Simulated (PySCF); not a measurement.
## MHg cations for M along the halogens

MP2 with double-zeta basis sets in PySCF, for the lowest determinant that a PBE0 search found; no spin–orbit coupling. De refers to high-spin ground-configuration atoms (the charge goes to the atom of lower measured ionisation energy or higher electron affinity, which is not always the lowest computed limit).

| M | basis | reference, frozen orbitals | charged atom | state (unpaired electrons) | Re (Å) | ωe (cm⁻¹) | De (eV) |
| --- | --- | --- | --- | --- | --- | --- | --- |
| F | def2-SVP | RHF, 1 | Hg+ | singlet (closed shell) | 1.931 | 590 | 1.19 |
| Cl | def2-SVP | RHF, 5 | Hg+ | singlet (closed shell) | 2.268 | 365 | 1.45 |
| I | def2-SVP | RHF, 4 | Hg+ | singlet (closed shell) | 2.593 | 189 | 1.73 |
| At | def2-SVP | RHF, 4 | At+ | singlet (closed shell) | 2.697 | 155 | n/a |

The shortest bond is that of HgF⁺ (1.931 Å), the longest that of HgAt⁺ (2.697 Å).

Down a group the atoms grow and get heavier, so bonds lengthen and wavenumbers fall; this series shows no clear exception.

Correlated steps freeze the inner cores (1 to 5 orbitals); shallow outer-core shells are correlated. Correlated levels converge slowly with the basis: in double zeta they bind strong bonds too weakly, by up to about 1 eV, and carry superposition errors of some tenths. These are scalar-relativistic numbers at best; spin–orbit coupling would shift them, the dissociation energy most. For an ion De counts to the pair picked by the measured ionisation energies or electron affinities, which need not be the lowest pair at this level. Where the molecule has an RHF reference, its open-shell atoms are computed with UHF.
